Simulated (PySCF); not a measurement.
Ranking problems on computed properties.

Species are written as SMILES; each is one conformer at its optimised geometry, gas phase, non-relativistic unless stated; the electronic structure was computed with PySCF and density fitting.

The conformers computed, where there is a choice (atom-mapped SMILES and torsion angles):
- `[CH3:1][CH:2]([CH3:3])[O:4][SiH:5]1[NH:6][SiH2:7][NH:8]1`: C1–C2–O4–Si5 172°, C2–O4–Si5–N6 -171°
- `[CH3:1][NH:2][SiH2:3][C:4](=[O:5])[SiH2:6][CH2:7][SiH3:8]`: C1–N2–Si3–C4 173°, N2–Si3–C4–O5 -9°, Si3–C4–Si6–C7 -68°, C4–Si6–C7–Si8 179°
- `[CH3:1][CH2:2][C@@H:3]1[CH2:4][CH2:5][Si@H:6]1[PH2:7]`: C1–C2–C3–C4 -68°, H–P7–Si6–C5 162°, H–P7–Si6–C5 70°
- `[CH2:1]=[CH:2]/[C:3]([SiH3:4])=[P:5]\[CH2:6][C:7]#[N:8]`: C1–C2–C3–Si4 -118°, C3–P5–C6–C7 53°
- `[SiH3:1][C@@H:2]([SiH2:3][Cl:4])[SiH2:5][N:6]([SiH3:7])[SiH3:8]`: Si1–C2–Si3–Cl4 66°, Si1–C2–Si5–N6 177°, C2–Si5–N6–Si7 112°
- `[CH2:1]=[CH:2][P@:3](=[CH2:4])([CH3:5])[CH2:6][SiH3:7]`: C1–C2–P3–C4 -13°, C2–P3–C6–Si7 -76°
- `[CH2:1]=[C:2]([CH3:3])[Si@@:4]1([O:5][SiH3:6])[O:7][CH2:8][C:9]1=[CH2:10]`: C1–C2–Si4–O5 7°, C2–Si4–O5–Si6 171°
- `[N:1]#[C:2][c:3]1[cH:4][cH:5][cH:6][c:7]([NH2+:8])[cH:9]1`: H–N8–C7–C6 180°, H–N8–C7–C6 0°
- `[CH3:1][O:2][CH2:3][P-:4][P:5]([CH3:6])[CH3:7]`: C1–O2–C3–P4 54°, O2–C3–P4–P5 76°, C3–P4–P5–C6 52°
- `[N:1]#[C:2][O:3][c:4]1[cH:5][cH:6][cH:7][cH:8][cH:9]1`: C2–O3–C4–C5 180°
- `[CH2:1]=[CH:2][P:3]([CH3:4])[SiH:5]([CH3:6])[CH3:7]`: C1–C2–P3–C4 169°, C2–P3–Si5–C6 68°

(1) Rank by HOMO energy, lowest first (PBE0/pcSseg-1 at GFN2-xTB geometries).
A. `C=C/C([SiH3])=P\CC#N`
B. `C([SiH2]C(=O)[SiH2]NC)[SiH3]`
C. `C=C[P@](=C)(C)C[SiH3]`
D. `[SiH3][C@@H]([SiH2]Cl)[SiH2]N([SiH3])[SiH3]`
E. `c1ccc2[nH]ncc2c1`
F. `CC[C@@H]1CC[Si@H]1P`
G. `CC(C)O[SiH]1N[SiH2]N1`

(2) Rank by smallest rotational constant, lowest first (GFN2-xTB).
A. `C1C[C@@H](CC)[Si@@H]1P`
B. `N#Cc1cccc([NH2+])c1` [radical]
C. `COC[P-]P(C)C`
D. `C=C(C)[Si@@]1(O[SiH3])OCC1=C`

(3) Rank by HOMO–LUMO gap, highest first (PBE0/pcSseg-1 at GFN2-xTB geometries).
A. `c1ccc2[nH]ncc2c1`
B. `C=CP(C)[SiH](C)C`
C. `CC[C@@H]1CC[Si@H]1P`
D. `N([SiH3])([SiH3])[SiH2][C@@H]([SiH3])[SiH2]Cl`
E. `N#COC1=CC=CC=C1`

(4) Rank by dipole moment, highest first (PBE0/pcSseg-1 at GFN2-xTB geometries).
A. `N#COc1ccccc1`
B. `CC[C@@H]1CC[Si@H]1P`
C. `[SiH2](C[SiH3])C([SiH2]NC)=O`
D. `C=CP(C)[SiH](C)C`
E. `C1=CC=C2NN=CC2=C1`
F. `C=C/C([SiH3])=P\CC#N`

## Answers

(1) D (-7.54 eV), A (-7.41 eV), F (-7.05 eV), G (-6.80 eV), E (-6.57 eV), B (-6.28 eV), C (-5.38 eV).

(2) D (0.590 GHz), A (0.774 GHz), B (0.900 GHz), C (1.050 GHz).

(3) C (7.39 eV), D (7.13 eV), E (6.66 eV), B (6.10 eV), A (5.69 eV).

(4) A (4.58 D), F (3.10 D), E (1.71 D), C (1.56 D), B (1.28 D), D (0.92 D).

Run times: 12 timed runs behind this (inputs of 14 to 22 atoms) took 18 s to 2.4 min of wall time each (median 70 s), on one thread of various AMD EPYC, Arm Neoverse and Intel Xeon processors (where recorded). Some hosts were shared with other jobs.
